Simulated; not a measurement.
A made-up structure of CH2BNSe, closed shell:

N1  (0.020, -0.117, -0.010)
B2  (-0.209, 1.218, 0.110)
C3  (0.252, -1.472, -0.133)
Se4  (0.540, -3.150, -0.285)
H5  (0.260, 1.865, 0.937)
H6  (-0.890, 1.808, -0.605)
(Å)

It is relaxed with PBE-D4/def2-SVP and then PBE0-D4/def2-TZVP. Atoms count as bonded within 1.22 times the sum of their covalent radii (H–H: 0.88 Å). The end point is not checked to be a true minimum.

Problem. Does its bonding change? (A judgement: the text doesn't fix the answer.)

Solution. The calculation gives: No: no bond forms or breaks.

Where it ends: The first stage lowers the energy by 1.13 eV in 5 steps. It ends as CH₂BNSe ([BH2][N][C][Se]):
N1  (0.032, -0.181, -0.017)
B2  (-0.205, 1.194, 0.108)
C3  (0.231, -1.346, -0.122)
Se4  (0.518, -3.026, -0.274)
H5  (0.325, 1.787, 0.999)
H6  (-0.927, 1.724, -0.680)
(Å)

Labels in which every atom is bracketed show which atoms are joined, not bond orders.

For scale, one of the runs: PBE0-D4/def2-TZVP relaxation, 153 basis functions, launched by `dft run in.yaml --threads 2 --pin off --events-out ev --progress --plain --max-ram 4352MiB`. Hardware: 2 CPU threads of an Arm Neoverse V2, shared host. Wall time about 16 s.
